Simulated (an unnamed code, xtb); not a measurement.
## C4H10Te: which of two conformers lies lower

We compare I, `CC(C)C[TeH]`, a singlet, with II, `CC(C)C[TeH]`, a singlet. Both are isolated molecules in the gas phase, relaxed with PBE-D3(BJ)/def2-SVP.

I (Å):

```tsv
atom	x (Å)	y (Å)	z (Å)
C	1.0461	1.9896	1.6936
C	1.4505	0.8352	0.7710
C	0.7203	-0.4619	1.1336
C	1.3144	1.1940	-0.7136
Te	-0.7199	1.6313	-1.4501
H	1.2251	1.7320	2.7570
H	1.6178	2.9132	1.4667
H	-0.0340	2.2206	1.5768
H	2.5434	0.6565	0.9145
H	1.0333	-1.3040	0.4825
H	0.9212	-0.7514	2.1848
H	-0.3773	-0.3355	1.0220
H	1.8733	2.1195	-0.9588
H	1.6934	0.3892	-1.3725
H	-1.1119	0.0048	-1.6229
```

II (Å):

```xyz
15

C    -0.1629   -0.4122   -1.5670
C     0.8087    0.0198   -0.4651
C     0.3325   -0.4652    0.9143
C     2.2365   -0.4817   -0.7098
Te    3.2658    0.3106   -2.4828
H    -0.2112   -1.5202   -1.6406
H     0.1470   -0.0172   -2.5554
H    -1.1885   -0.0445   -1.3615
H     0.8398    1.1325   -0.4484
H     0.2902   -1.5746    0.9529
H    -0.6847   -0.0846    1.1396
H     1.0091   -0.1256    1.7251
H     2.2767   -1.5867   -0.7949
H     2.9125   -0.1903    0.1194
H     2.4668   -0.7201   -3.5451
```

Problem. Estimate which is lower in electronic energy at CCSD(T)/def2-SVP + ΔMP2/def2-TZVPP, and by roughly how much.

Solution. Too close to call at this level: CCSD(T)/def2-SVP + ΔMP2/def2-TZVPP gives E(II) − E(I) = 0.00 kJ/mol.

How the difference moves with the method:

| level | geometry | E(II) − E(I) (kJ/mol) | departure from the last row (kJ/mol) | job, with rough time for the two |
| --- | --- | --- | --- | --- |
| PBE-D3(BJ)/def2-SVP | PBE-D3(BJ)/def2-SVP | +1.55 | +1.55 | optimisation, 63 s |
| HF/def2-SVP | PBE-D3(BJ)/def2-SVP | −2.09 | −2.10 | part of the CCSD(T) run |
| MP2/def2-SVP | PBE-D3(BJ)/def2-SVP | −0.13 | −0.14 | part of the CCSD(T) run |
| CCSD(T)/def2-SVP | PBE-D3(BJ)/def2-SVP | −0.34 | −0.34 | single point |
| CCSD(T)/def2-SVP + ΔMP2/def2-TZVPP | PBE-D3(BJ)/def2-SVP | 0.00 |  | single point, 3.3 min |

The largest departure from CCSD(T)/def2-SVP + ΔMP2/def2-TZVPP is that of HF/def2-SVP, 2.10 kJ/mol. Levels run at GFN2-xTB geometries aren't shown. The last row adds to CCSD(T) the change of the MP2 difference between the two basis sets, here +0.34 kJ/mol.

With harmonic frequencies from PBE-D3(BJ)/def2-SVP (ideal gas, rigid rotor, one conformer each, 298.15 K, 1 atm): on the last row, ΔE + ΔZPE = +0.01, ΔH = +0.15, ΔG = −0.28 kJ/mol.

The correlated steps freeze 8 core orbitals; the filled d shell of Te is correlated, in a basis made for valence electrons. Atoms past krypton carry core potentials in the def2 sets and no spin–orbit term is included. Run with the unnamed code; the last row on 2 threads of Arm Neoverse N1 on a shared host.

Run times: 14 timed runs behind this (inputs of 15 atoms), on 2 threads of Arm Neoverse N1. The machines were shared with other jobs. The unnamed code was a development build.
